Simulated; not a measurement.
Species: H. Configuration: 1s1 (the NIST ground configuration).

Method: scalar-relativistic Kohn-Sham, PBEsol, spin-polarised, spherical densities, finite nucleus; open shells are filled with parallel spins first; Gaussian nuclear charge, rms radius 0.8783 fm; computed with a radial shooting solver on a logarithmic mesh with Libxc functionals.

Energy parts (eV):
| part | energy |
|---|---|
| total | -13.299 |
| kinetic | 13.119 |
| electron-nucleus | -26.708 |
| Hartree | 8.258 |
| exchange-correlation | -7.967 |

Orbitals (lengths in bohr, moments of r in powers of bohr):
orbital,occ.,eigenvalue (eV),<r^2>,<1/r>,<r^4>
1s up,1,-7.3914,3.292,0.9815,29.14

The highest occupied level is 1s up at -7.391 eV. The electron density at the nucleus is 0.3152 e/bohr^3 (large components only). Summed over all electrons, <r^2> = 3.292 bohr^2, which gives a Langevin (diamagnetic) susceptibility term of -2.61 x 10^-6 cm^3/mol.

Time and hardware: the run behind this took 0.04 s of wall time on one thread (processor not recorded).
